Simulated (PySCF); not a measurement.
Species: Co(SiH3)(CO)4, C4H3CoO4Si (singlet state).
Bonds: Co1–Si2, Co1–C6, Co1–C8, Co1–C10, Co1–C12, C6–O7, C8–O9, C10–O11, C12–O13. Hydrogens: H3, H4, H5 on Si2.

The closed-shell ground state was solved at several levels (PySCF, density fitting, gas phase, non-relativistic). Geometry: PBE0-D3(BJ)/def2-SVP; no solvent, vibrations or thermal averaging.

| level | basis functions | HOMO (eV) | LUMO (eV) | gap (eV) | dipole (D) |
| --- | --- | --- | --- | --- | --- |
| PBE/pcSseg-1 (pcSseg-2 on Co) | 248 | -6.57 | -2.47 | 4.10 | 0.14 |
| PBE0/pcSseg-1 (pcSseg-2 on Co) | 248 | -7.80 | -1.38 | 6.42 | 0.39 |
| B3LYP/pcSseg-1 (pcSseg-2 on Co) | 248 | -7.54 | -1.59 | 5.95 | 0.35 |

Problem. Estimate the row for B3LYP/def2-SVPD, a basis of 254 functions; the other rows only guide the guess.

Solution. HOMO -7.57 eV, LUMO -1.68 eV, gap 5.89 eV, dipole 0.25 D.

Problem. Over all these levels, which gives the widest orbital gap and which the narrowest?

Solution. PBE0/pcSseg-1 (pcSseg-2 on Co) (global hybrid, 25 % exact exchange) has the widest, 6.42 eV, and PBE/pcSseg-1 (pcSseg-2 on Co) (GGA) the narrowest, 4.10 eV. The two share the basis. From the narrowest to the widest the HOMO moves by -1.23 eV and the LUMO by +1.09 eV.

Problem. In the pcSseg-1 (pcSseg-2 on Co) basis, how does the gap go with the fixed share of exact exchange?

Solution. PBE (0 %) 4.10 eV; B3LYP (20 %) 5.95 eV; PBE0 (25 %) 6.42 eV. Each rise in the share widens the gap here.

Problem. How far do the dipole and the HOMO energy spread over the levels?

Solution. The dipole runs from 0.14 to 0.39 D (mean 0.28 D) and the HOMO from -7.80 to -6.57 eV.

Wall-clock times with 13 atoms in the input: B3LYP/pcSseg-1 Co:pcSseg-2 NMR shielding, 69 s; PBE0/pcSseg-1 Co:pcSseg-2 NMR shielding, 95 s; PBE/pcSseg-1 Co:pcSseg-2 NMR shielding, 2.4 min; TDDFT B3LYP/def2-SVPD, 10 min. They ran on one thread of Arm Neoverse V1. The times give a sense of scale, and aren't a controlled comparison. The hosts were shared with other jobs, which can slow a run.
